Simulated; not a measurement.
Cost and result up the ladder for Fe(C5H4OMe)2 (C12H14FeO2) (29 atoms). The state is a singlet with charge 0. Geometry: PBE-D4/def2-SVP.

```xyz
29

C     0.4700    1.7534   -1.0130
C     2.5139    1.7440   -2.1748
C    -0.3617    2.0652    0.1196
C    -1.5827    1.3131   -0.0117
C    -1.4846    0.5136   -1.2062
C    -0.2091    0.7738   -1.8263
C    -0.3407   -1.2265    1.6435
C    -2.5615   -1.9376    1.9430
C     0.7792   -0.3642    1.9159
C     1.7621   -0.5823    0.8863
C     1.2297   -1.5522   -0.0364
C    -0.0790   -1.9478    0.4216
Fe    0.0164    0.0665    0.0797
O     1.6705    2.3562   -1.2164
O    -1.4124   -1.3044    2.4751
H     2.7190    0.6807   -1.9122
H     3.4645    2.3097   -2.1765
H     2.0749    1.7789   -3.1981
H    -0.0965    2.7681    0.9180
H    -2.4307    1.3393    0.6844
H    -2.2481   -0.1770   -1.5873
H     0.1625    0.3134   -2.7488
H    -2.9041   -1.4350    1.0093
H    -3.3551   -1.8636    2.7100
H    -2.3781   -3.0136    1.7204
H     0.8535    0.3160    2.7725
H     2.7383   -0.0860    0.8154
H     1.7305   -1.9322   -0.9364
H    -0.7408   -2.6696   -0.0706
```

The program on 2 threads of AMD EPYC 7R13 on a shared host and a share (18 GiB) of an NVIDIA H100 80GB HBM3. Times are rough, and most runs start from the orbitals of an earlier one. No level here is sound enough to serve as a yardstick. Binding counts from free atoms at the same level (C triplet, Fe quintet, O triplet, H doublet; other spins of the atoms weren't run), without zero-point energy or a counterpoise term.

Single mean-field runs in def2-TZVP are fitted with def2-universal-jkfit. No other spin state of charge 0 was run. Another isomer (singlet) lies 0.73 eV lower at PBE0-D4/def2-TZVP; other spin states weren't run for this one.

Run but left out: HF/STO-3G (restricted singlet, unstable in another Hartree–Fock run and untested here); MP2/def2-TZVP, CCSD(T)/def2-SVP (restricted singlet, unstable towards broken spin symmetry).

```csv
level,functions,wall time,binding energy per atom (eV),remarks
PBE0-D4/def2-SVP,297,2 s,4.79,restricted SCF unstable in HF
PBE-D4/def2-SVP,297,2.1 s,4.96,restricted SCF unstable in HF
PBE0-D4/def2-TZVP,563,2.6 s,4.72,restricted SCF unstable in HF
r2SCAN-D4/def2-TZVP,563,3.3 s,4.72,restricted SCF unstable in HF
PBE-D4/def2-TZVP (with forces),563,3.6 s,4.88,restricted SCF unstable in HF
ωB97X-V/def2-TZVP,563,4.6 s,4.67,restricted SCF unstable in HF
```
